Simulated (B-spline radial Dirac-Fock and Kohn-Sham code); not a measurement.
Magnetic form factor of the 5d shell of Fm²⁹⁺

System: fermium as Fm²⁹⁺ in the configuration 1s2 2s2 2p6 3s2 3p6 3d10 4s2 4p6 4d10 4f14 5s2 5p6 5d3.

Model: configuration-average Dirac-Fock orbitals. Program: a radial atomic solver. ⟨j_K⟩ is the integral of the 5d radial density with the spherical Bessel function j_K(4πsr), s = sin θ/λ.

| s (Å⁻¹) | ⟨j0⟩ | ⟨j2⟩ | ⟨j4⟩ |
| --- | --- | --- | --- |
| 0 | 1.0000 | 0.0000 | 0.0000 |
| 0.08 | 0.9780 | 0.0088 | 0.0000 |
| 0.09 | 0.9722 | 0.0111 | 0.0000 |
| 0.11 | 0.9587 | 0.0164 | 0.0001 |
| 0.14 | 0.9339 | 0.0261 | 0.0002 |
| 0.16 | 0.9144 | 0.0337 | 0.0004 |
| 0.2 | 0.8690 | 0.0511 | 0.0010 |
| 0.24 | 0.8160 | 0.0710 | 0.0019 |
| 0.29 | 0.7412 | 0.0981 | 0.0039 |
| 0.35 | 0.6427 | 0.1320 | 0.0078 |
| 0.42 | 0.5223 | 0.1700 | 0.0148 |
| 0.51 | 0.3707 | 0.2106 | 0.0280 |
| 0.61 | 0.2218 | 0.2382 | 0.0479 |
| 0.74 | 0.0779 | 0.2413 | 0.0783 |
| 0.89 | -0.0105 | 0.2044 | 0.1113 |
| 1.07 | -0.0291 | 0.1294 | 0.1341 |
| 1.29 | 0.0092 | 0.0433 | 0.1270 |
| 1.56 | 0.0523 | -0.0074 | 0.0812 |

Radial moments of the shell: ⟨r²⟩ = 0.4707, ⟨r⁴⟩ = 0.3071, ⟨r⁶⟩ = 0.2540 in powers of bohr.

Values without a named source are computed, but for edge energies of neutral atoms, which are taken from tables.
